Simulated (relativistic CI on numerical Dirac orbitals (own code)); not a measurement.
**Ts80+: q coefficients and field-shift factors**

These numbers are calculated, not measured: Dirac-Coulomb-Breit CI, KLI orbitals optimised for each configuration, derivatives by finite differences, unscaled Slater integrals, QED left out (own radial code, finite nucleus).

Configuration list (outside the closed core [Ar] 3d10): 4s2 4p6 4d, 4s2 4p6 4f, 4s2 4p5 4d2, 4s2 4p5 4d 4f, 4s 4p6 4d2, 4s 4p6 4d 4f. Double excitations out of closed p, d and f shells are left out; levels of such configurations are missing from the list, as are those of other unlisted configurations, and high levels can miss mixing partners.

With x = (α/α₀)² − 1 an excitation energy changes as ω = ω₀ + qx; K = 2q/ω₀ is the relative enhancement. Terms are leading LS components, so labels can repeat. The field-shift factor is F = δν/δ⟨r²⟩ for the transition from the lowest level.

Lowest level 4s2 4p6 4d 2D_3/2.

| Level | ω₀ (cm⁻¹) | q (cm⁻¹) | K | F (GHz/fm²) |
| --- | --- | --- | --- | --- |
| 4s2 4p6 4d 2D_5/2 | 1636891 | 1.729e+06 | 2.11 | 727 |
| 4s2 4p5 4d2 4D°_3/2 | 2611128 | 281100 | 0.215 | 833 |
| 4s2 4p5 4d2 4D°_1/2 | 2655355 | 301300 | 0.227 | 854 |
| 4s2 4p5 4d2 4F°_5/2 | 2672275 | 285800 | 0.214 | 834 |
| 4s2 4p5 4d2 2G°_7/2 | 2681681 | 277100 | 0.207 | 818 |
| 4s2 4p5 4d2 2P°_3/2 | 2828823 | 295700 | 0.209 | 851 |
| 4s2 4p5 4d2 4D°_5/2 | 4198213 | 2.004e+06 | 0.955 | 1550 |
| 4s2 4p5 4d2 4G°_9/2 | 4241627 | 2.003e+06 | 0.944 | 1530 |
| 4s2 4p5 4d2 4F°_7/2 | 4262251 | 2.009e+06 | 0.943 | 1550 |
| 4s2 4p5 4d2 4D°_3/2 | 4297128 | 2.014e+06 | 0.937 | 1570 |
| 4s2 4p5 4d2 4P°_5/2 | 4300880 | 2.01e+06 | 0.935 | 1560 |
| 4s2 4p5 4d2 2H°_11/2 | 4311336 | 1.999e+06 | 0.927 | 1530 |
| 4s2 4p5 4d2 2G°_7/2 | 4321502 | 2.003e+06 | 0.927 | 1560 |
| 4s2 4p5 4d2 2S°_1/2 | 4358703 | 2.009e+06 | 0.922 | 1570 |
| 4s2 4p5 4d2 2G°_7/2 | 4399067 | 2.008e+06 | 0.913 | 1580 |
| 4s2 4p5 4d2 4D°_5/2 | 4402262 | 2.004e+06 | 0.91 | 1570 |
| 4s2 4p5 4d2 4S°_3/2 | 4429025 | 2.016e+06 | 0.91 | 1580 |
| 4s2 4p5 4d2 2G°_9/2 | 4435451 | 2.005e+06 | 0.904 | 1570 |
| 4s2 4p6 4f 2F°_5/2 | 4463465 | 1.89e+06 | 0.847 | 1590 |
| 4s2 4p5 4d2 2D°_3/2 | 4642314 | 2.049e+06 | 0.883 | 1490 |
| 4s2 4p5 4d2 2P°_1/2 | 4710344 | 2.022e+06 | 0.858 | 1540 |
| 4s2 4p6 4f 2F°_5/2 | 4941352 | 1.888e+06 | 0.764 | 1620 |
| 4s2 4p6 4f 2F°_7/2 | 5226988 | 2.296e+06 | 0.879 | 1870 |

At this charge energies of transitions that change n are usually good to better than 1 %, and those within a shell (Δn = 0) to a few per cent.
